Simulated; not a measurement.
Reaction: BH3S (SMILES SB) + H+ → BH4S+ (SMILES [SH2+]B)
Each species at its own B3LYP-D3(BJ)/def2-TZVP minimum.

Total energies in hartree. Open shells are spin-unrestricted; no spin-orbit coupling. Cores are frozen in correlated methods. No relativity.

| species | HF/cc-pV(T+d)Z | CCSD(T)/cc-pV(T+d)Z | HF/cc-pV(Q+d)Z | CCSD(T)/cc-pV(Q+d)Z | CCSDT(Q)/cc-pV(T+d)Z |
|---|---|---|---|---|---|
| 1: BH3S (SMILES BS) | -424.00292 | -424.33572 | -424.00818 | -424.36088 | -424.33740 |
| 2: BH4S+ (SMILES B[SH2+]) | -424.28269 | -424.60735 | -424.28819 | -424.63144 | -424.60889 |

Question: Work out the proton affinity (enthalpy at 298 K, B3LYP-D3(BJ) rigid-rotor harmonic-oscillator terms), positive where energy is released in kcal/mol: take Hartree-Fock from cc-pV(Q+d)Z, extrapolate the CCSD(T) correlation energy as X^-3 (X = 3, 4), and add CCSDT(Q) - CCSD(T) in cc-pV(T+d)Z. The further terms named in the bracket sum to -0.00704 hartree. 1 hartree = 627.51 kcal/mol.

Answer: 
Species 1: correlation (64·(-0.35270) - 27·(-0.33280))/37 = -0.36722; step -0.00168; E1 = -424.00818 + (-0.36722) + (-0.00168) = -424.37708
H+ has no electrons: E = 0
Species 2: correlation (64·(-0.34325) - 27·(-0.32466))/37 = -0.35682; step -0.00154; E2 = -424.28819 + (-0.35682) + (-0.00154) = -424.64655
+1·E1 -1·E2 -0.00704 = 0.26243 hartree = 164.7 kcal/mol.
